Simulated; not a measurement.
Reactions of B2H6OSi, SMILES `BB[SiH2]O`.

Calculated with an electronic-structure code (gas phase, PBE0-D4/def2-TZVP geometries, no zero-point term in ΔE). CCSD(T)/CBS adds triple-zeta CCSD(T) − MP2 to the extrapolated MP2 energy (def2 sets, frozen cores). DFT in def2-TZVPP. For Ge outer-core shells are correlated without core-valence functions, which leaves a few kJ/mol of doubt a bond. Scalar relativity is left out up to krypton. Each species was taken in one conformer, which may not be the lowest. Close contacts that the SMILES don't draw, and that count in the energies: H···B 1.34 Å in `BB[SiH2]O`.

```tsv
reaction	HF/CBS(def2) (kcal/mol)	r2SCAN-D4 (kcal/mol)	CCSD(T)/CBS(def2) (kcal/mol)
`BB[SiH2]O` + `[SH][GeH3]` → `O[SiH2][GeH2][SH]` + `BB`	-19.5	2.5	0.3
`BB[SiH2]O` + `[CH3][GeH2][CH3]` → `B[CH2][GeH2][CH3]` + `B[SiH2]O`	-16.4	6.1	2.3
`BB[SiH2]O` + `CN[SiH3]` → `BN(C)[SiH3]` + `B[SiH2]O`	-46.6	-23.0	-27.4
`BB[SiH2]O` + `[OH][Al]([Cl])[Cl]` → `B[O][Al]([Cl])[Cl]` + `B[SiH2]O`	-50.4	-20.3	-24.2
```

Largest T1 diagnostic: 0.012, for `BN(C)[SiH3]`.

Wall-clock times of runs on species here: PBE0-D4/def2-TZVP vibrational analysis (9 runs), 17 s to 4.2 min each. They ran on 2 to 4 threads of Arm Neoverse V1 or Arm Neoverse V2 (where recorded). Some shared hosts; development build.
